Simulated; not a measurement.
# Nudged elastic band run: F3H5O2W

Input file:

```yaml
crystal:
  periodic: [false, false, false]
  atoms:
    - { symbol: W, position_ang: [0.195514, -0.240034, 0.253728] }
    - { symbol: H, position_ang: [0.466609, -0.15027, 1.906686] }
    - { symbol: F, position_ang: [2.051828, -0.679426, 0.408072] }
    - { symbol: H, position_ang: [-0.85925, 0.678413, 1.174101] }
    - { symbol: F, position_ang: [-1.491445, -0.340228, -0.637501] }
    - { symbol: O, position_ang: [-0.159365, -2.039154, 0.567506] }
    - { symbol: H, position_ang: [-0.995007, -2.410345, 0.253179] }
    - { symbol: F, position_ang: [0.710587, 0.788282, -1.257825] }
    - { symbol: O, position_ang: [1.262856, 1.725902, 0.918923] }
    - { symbol: H, position_ang: [1.508829, 2.130998, 0.070363] }
    - { symbol: H, position_ang: [2.096944, 1.414962, 1.303466] }
basis:
  gaussian: { orbitals: def2-SVP }
hamiltonian:
  xc: pbe0
  dispersion: d4
neb:
  order_check: false
  images: 5
  f_tol: 0.05
  max_iterations: 60
  final_atoms:
    - { symbol: W, position_ang: [-0.01536368, 0.0232477, -0.39206637] }
    - { symbol: H, position_ang: [1.18922835, 0.42333661, 3.56115117] }
    - { symbol: F, position_ang: [1.72746086, -0.74807164, -0.57475533] }
    - { symbol: H, position_ang: [-0.82587751, 0.75784416, 0.88757306] }
    - { symbol: F, position_ang: [-1.7941562, -0.01372578, -0.94105285] }
    - { symbol: O, position_ang: [-0.33681436, -1.61772121, 0.41945688] }
    - { symbol: H, position_ang: [0.36146379, -2.1996721, 0.7510279] }
    - { symbol: F, position_ang: [0.23899679, 0.7366594, -2.09703731] }
    - { symbol: O, position_ang: [1.0627284, 1.38214749, 0.36567198] }
    - { symbol: H, position_ang: [1.98501201, 1.3056368, 0.06417515] }
    - { symbol: H, position_ang: [1.19542155, 0.82941856, 2.91655372] }
  initial_path:
    images:
      - { positions_ang: [[0.195514, -0.240034, 0.253728], [0.466609, -0.15027, 1.906686], [2.051828, -0.679426, 0.408072], [-0.85925, 0.678413, 1.174101], [-1.491445, -0.340228, -0.637501], [-0.159365, -2.039154, 0.567506], [-0.995007, -2.410345, 0.253179], [0.710587, 0.788282, -1.257825], [1.262856, 1.725902, 0.918923], [1.508829, 2.130998, 0.070363], [2.096944, 1.414962, 1.303466]] }
      - { positions_ang: [[0.12068249, -0.16011529, 0.17913428], [0.35067867, -0.1174468, 1.96913091], [1.97312915, -0.43667244, 0.23840857], [-0.59666095, 1.02513629, 0.80803256], [-1.61886084, -0.24328214, -0.37139667], [-0.09992396, -2.00576697, 0.37104428], [-0.50664474, -2.36938027, 0.43942751], [0.42003433, 0.5407776, -1.44346896], [1.32571995, 1.66850361, 0.83630137], [1.74888929, 1.78973387, 0.42556115], [1.67105662, 1.18761252, 1.50852298]] }
      - { positions_ang: [[0.04585098, -0.08019658, 0.10454057], [0.23474834, -0.08462359, 2.03157583], [1.89443029, -0.19391889, 0.06874513], [-0.3340719, 1.37185958, 0.44196413], [-1.74627667, -0.14633628, -0.10529233], [-0.04048292, -1.97237993, 0.17458256], [-0.01828249, -2.32841553, 0.62567602], [0.12948165, 0.29327321, -1.62911291], [1.3885839, 1.61110522, 0.75367974], [1.98894957, 1.44846975, 0.78075931], [1.24516925, 0.96026305, 1.71357996]] }
      - { positions_ang: [[-0.02898054, -0.00027788, 0.02994685], [0.11881801, -0.05180039, 2.09402074], [1.81573144, 0.04883467, -0.1009183], [-0.07148285, 1.71858287, 0.07589569], [-1.87369251, -0.04939042, 0.160812], [0.01895812, -1.9389929, -0.02187917], [0.47007977, -2.2874508, 0.81192454], [-0.16107102, 0.04576881, -1.81475687], [1.45144785, 1.55370683, 0.67105812], [2.22900986, 1.10720562, 1.13595746], [0.81928187, 0.73291357, 1.91863695]] }
      - { positions_ang: [[-0.02444158, 0.00756398, -0.11072422], [0.47562146, 0.10657861, 2.58306421], [1.78630791, -0.21680077, -0.25886398], [-0.32294774, 1.39833663, 0.34645481], [-1.84718041, -0.03750221, -0.20647628], [-0.09963271, -1.83190234, 0.12523285], [0.43387444, -2.25819123, 0.79162566], [-0.02771509, 0.27606567, -1.90885035], [1.3218747, 1.49652039, 0.56926274], [2.14767724, 1.17334935, 0.77869669], [0.94466177, 0.7650819, 2.25127587]] }
      - { positions_ang: [[-0.01990263, 0.01540584, -0.2513953], [0.8324249, 0.26495761, 3.07210769], [1.75688438, -0.4824362, -0.41680966], [-0.57441262, 1.0780904, 0.61701394], [-1.8206683, -0.025614, -0.57376457], [-0.21822353, -1.72481177, 0.27234487], [0.39766912, -2.22893167, 0.77132678], [0.10564085, 0.50636254, -2.00294383], [1.19230155, 1.43933394, 0.46746736], [2.06634462, 1.23949307, 0.42143592], [1.07004166, 0.79725023, 2.5839148]] }
      - { positions_ang: [[-0.01536368, 0.0232477, -0.39206637], [1.18922835, 0.42333661, 3.56115117], [1.72746086, -0.74807164, -0.57475533], [-0.82587751, 0.75784416, 0.88757306], [-1.7941562, -0.01372578, -0.94105285], [-0.33681436, -1.61772121, 0.41945688], [0.36146379, -2.1996721, 0.7510279], [0.23899679, 0.7366594, -2.09703731], [1.0627284, 1.38214749, 0.36567198], [1.98501201, 1.3056368, 0.06417515], [1.19542155, 0.82941856, 2.91655372]] }
```

Run as:

```bash
$ dft run input.yaml --threads 4 --pin off --max-ram 5120MiB --backend cpu --events-out ev --progress --plain --runs-dir out
```

Output, in part (warnings, iteration lines, the closing report on the highest movable image, with atoms numbered from 0):

```
NEB end point (image 0): max|allowed force component| = 1.881e-2 eV/Å (the criterion of neb.relax_end_points is 1.000e-2)
NEB end point (image 6): max|allowed force component| = 2.434e-2 eV/Å (the criterion of neb.relax_end_points is 1.000e-2)
NEB iter   1: max|band force component| = 9.108e1 eV/Å  barrier→ = 25.1886 eV  barrier← = 25.1982 eV  Δτ_max = 0.2000 Å  (237 SCF iters)
NEB iter   2: max|band force component| = 1.721e1 eV/Å  barrier→ = 4.3820 eV  barrier← = 4.3917 eV  Δτ_max = 0.2000 Å  (213 SCF iters)
NEB iter   3: max|band force component| = 1.025e1 eV/Å  barrier→ = 2.6064 eV  barrier← = 2.6160 eV  Δτ_max = 0.2000 Å  (199 SCF iters)
NEB iter   4: max|band force component| = 3.289e0 eV/Å  barrier→ = 2.2384 eV  barrier← = 2.2480 eV  Δτ_max = 0.1995 Å  (195 SCF iters)
NEB iter   5: max|band force component| = 1.466e0 eV/Å  barrier→ = 2.1924 eV  barrier← = 2.2021 eV  Δτ_max = 0.2000 Å  (177 SCF iters)
NEB iter   6: max|band force component| = 1.438e0 eV/Å  barrier→ = 2.0008 eV  barrier← = 2.0104 eV  Δτ_max = 0.2000 Å  (186 SCF iters)
NEB iter   7: max|band force component| = 1.563e0 eV/Å  barrier→ = 1.7176 eV  barrier← = 1.7273 eV  Δτ_max = 0.1011 Å  (188 SCF iters)
NEB iter   8: max|band force component| = 7.457e-1 eV/Å  barrier→ = 1.4646 eV  barrier← = 1.4742 eV  Δτ_max = 0.1909 Å  (179 SCF iters)
NEB iter   9: max|band force component| = 1.284e0 eV/Å  barrier→ = 1.1590 eV  barrier← = 1.1686 eV  Δτ_max = 0.0998 Å  (177 SCF iters)
NEB iter  10: max|band force component| = 6.481e-1 eV/Å  barrier→ = 1.0750 eV  barrier← = 1.0846 eV  Δτ_max = 0.1994 Å  (176 SCF iters)
NEB iter  11: max|band force component| = 6.611e-1 eV/Å  barrier→ = 1.1689 eV  barrier← = 1.1785 eV  Δτ_max = 0.2000 Å  (187 SCF iters)
NEB iter  12: max|band force component| = 8.549e-1 eV/Å  barrier→ = 1.0671 eV  barrier← = 1.0767 eV  Δτ_max = 0.0984 Å  (189 SCF iters)
NEB iter  13: max|band force component| = 7.363e-1 eV/Å  barrier→ = 1.1105 eV  barrier← = 1.1202 eV  Δτ_max = 0.1021 Å  (177 SCF iters)
NEB iter  14: max|band force component| = 4.633e-1 eV/Å  barrier→ = 1.1107 eV  barrier← = 1.1203 eV  CI = image 3  Δτ_max = 0.1008 Å  (173 SCF iters)
NEB iter  15: max|band force component| = 8.012e-1 eV/Å  barrier→ = 1.2023 eV  barrier← = 1.2120 eV  CI = image 3  Δτ_max = 0.1005 Å  (178 SCF iters)
NEB iter  16: max|band force component| = 7.839e-1 eV/Å  barrier→ = 1.3305 eV  barrier← = 1.3401 eV  CI = image 3  Δτ_max = 0.1980 Å  (176 SCF iters)
NEB iter  17: max|band force component| = 8.508e-1 eV/Å  barrier→ = 1.4954 eV  barrier← = 1.5050 eV  CI = image 3  Δτ_max = 0.1748 Å  (190 SCF iters)
NEB iter  18: max|band force component| = 5.014e-1 eV/Å  barrier→ = 1.4012 eV  barrier← = 1.4108 eV  CI = image 3  Δτ_max = 0.1975 Å  (179 SCF iters)
NEB iter  19: max|band force component| = 6.548e-1 eV/Å  barrier→ = 1.3380 eV  barrier← = 1.3476 eV  CI = image 3  Δτ_max = 0.1000 Å  (174 SCF iters)
NEB iter  20: max|band force component| = 3.282e-1 eV/Å  barrier→ = 1.2716 eV  barrier← = 1.2812 eV  CI = image 3  Δτ_max = 0.2000 Å  (173 SCF iters)
NEB iter  21: max|band force component| = 5.239e-1 eV/Å  barrier→ = 1.1795 eV  barrier← = 1.1892 eV  CI = image 3  Δτ_max = 0.0996 Å  (185 SCF iters)
NEB iter  22: max|band force component| = 3.791e-1 eV/Å  barrier→ = 1.1409 eV  barrier← = 1.1505 eV  CI = image 3  Δτ_max = 0.1004 Å  (175 SCF iters)
NEB iter  23: max|band force component| = 2.384e-1 eV/Å  barrier→ = 1.1108 eV  barrier← = 1.1205 eV  CI = image 3  Δτ_max = 0.1004 Å  (173 SCF iters)
NEB iter  24: max|band force component| = 2.047e-1 eV/Å  barrier→ = 1.0859 eV  barrier← = 1.0955 eV  CI = image 3  Δτ_max = 0.0999 Å  (174 SCF iters)
NEB iter  25: max|band force component| = 2.098e-1 eV/Å  barrier→ = 1.0690 eV  barrier← = 1.0786 eV  CI = image 3  Δτ_max = 0.0992 Å  (174 SCF iters)
NEB iter  26: max|band force component| = 2.370e-1 eV/Å  barrier→ = 1.0614 eV  barrier← = 1.0710 eV  CI = image 3  Δτ_max = 0.0497 Å  (176 SCF iters)
NEB iter  27: max|band force component| = 1.313e-1 eV/Å  barrier→ = 1.0599 eV  barrier← = 1.0695 eV  CI = image 3  Δτ_max = 0.1002 Å  (177 SCF iters)
NEB iter  28: max|band force component| = 1.286e-1 eV/Å  barrier→ = 1.0595 eV  barrier← = 1.0692 eV  CI = image 3  Δτ_max = 0.0500 Å  (176 SCF iters)
NEB iter  29: max|band force component| = 1.078e-1 eV/Å  barrier→ = 1.0595 eV  barrier← = 1.0691 eV  CI = image 3  Δτ_max = 0.0502 Å  (178 SCF iters)
NEB iter  30: max|band force component| = 1.051e-1 eV/Å  barrier→ = 1.0594 eV  barrier← = 1.0690 eV  CI = image 3  Δτ_max = 0.0198 Å  (180 SCF iters)
NEB iter  31: max|band force component| = 5.137e-2 eV/Å  barrier→ = 1.0593 eV  barrier← = 1.0690 eV  CI = image 3  Δτ_max = 0.0421 Å  (185 SCF iters)
NEB iter  32: max|band force component| = 2.442e-2 eV/Å  barrier→ = 1.0593 eV  barrier← = 1.0690 eV  CI = image 3  Δτ_max = 0.0000 Å  (330 SCF iters)
Total energy: -14132.84568392 eV, -519.3724992971 hartree
Atom 0 at     0.254442     0.104981    -0.096978 Å, force    -0.001878     0.000931     0.001756 eV/Å
Atom 1 at    -0.302509     0.198700     1.693942 Å, force     0.000325     0.000175     0.000567 eV/Å
Atom 2 at     1.935805    -0.079333    -0.928215 Å, force     0.000796     0.000028    -0.000680 eV/Å
Atom 3 at    -0.546170     1.526585     0.335807 Å, force     0.000095    -0.000824     0.000234 eV/Å
Atom 4 at    -1.510529    -0.533896    -0.148336 Å, force    -0.000576    -0.000337    -0.000017 eV/Å
Atom 5 at     0.626589    -1.610576     0.627636 Å, force     0.000765    -0.000465     0.000435 eV/Å
Atom 6 at     0.076294    -2.030711     1.299259 Å, force    -0.000459     0.000165    -0.000136 eV/Å
Atom 7 at    -0.220862     0.703113    -1.799268 Å, force     0.000720     0.000443    -0.001028 eV/Å
Atom 8 at     1.517169     1.171917     1.118450 Å, force     0.002478     0.002400    -0.002229 eV/Å
Atom 9 at     2.405727     0.780869     1.079174 Å, force     0.000797    -0.000575     0.000174 eV/Å
Atom 10 at     0.552143     0.647450     1.779227 Å, force    -0.003060    -0.001942     0.000925 eV/Å
Dipole moment:     0.240357    -0.162938     0.832801 e Å
```

The forces met the threshold. The profile has 2 maxima (images 1, 3) with wells between them (image 2): this band takes more than one step, which may be the mechanism or a detour left from its start path. A vibrational analysis at the climbing image gives one clearly imaginary mode, 1134i cm⁻¹: a first-order saddle point. The orbitals stay closed-shell, which can raise the energy where a bond breaks towards radicals; this wasn't checked here.

Final band (atoms are numbered from 1 in the order of the input):

```json
{"image": "0", "path coordinate (Å)": "0.00", "energy (eV)": "0.00", "W1–H2 (Å)": "1.68", "O9–H11 (Å)": "0.97", "H2–H11 (Å)": "2.34"}
{"image": "1", "path coordinate (Å)": "1.89", "energy (eV)": "0.12", "W1–H2 (Å)": "1.70", "O9–H11 (Å)": "0.97", "H2–H11 (Å)": "2.24"}
{"image": "2", "path coordinate (Å)": "3.79", "energy (eV)": "0.08", "W1–H2 (Å)": "1.68", "O9–H11 (Å)": "0.96", "H2–H11 (Å)": "2.60"}
{"image": "3", "path coordinate (Å)": "5.68", "energy (eV)": "1.06", "W1–H2 (Å)": "1.88", "O9–H11 (Å)": "1.28", "H2–H11 (Å)": "0.97"}
{"image": "4", "path coordinate (Å)": "7.70", "energy (eV)": "0.05", "W1–H2 (Å)": "3.51", "O9–H11 (Å)": "2.59", "H2–H11 (Å)": "0.76"}
{"image": "5", "path coordinate (Å)": "9.73", "energy (eV)": "0.03", "W1–H2 (Å)": "4.11", "O9–H11 (Å)": "2.66", "H2–H11 (Å)": "0.76"}
{"image": "6", "path coordinate (Å)": "11.75", "energy (eV)": "-0.01", "W1–H2 (Å)": "4.15", "O9–H11 (Å)": "2.61", "H2–H11 (Å)": "0.76"}
```

Run time: 6.9 min on 4 threads of Arm Neoverse V2, with other jobs on the host, peak memory 0.36 GiB.
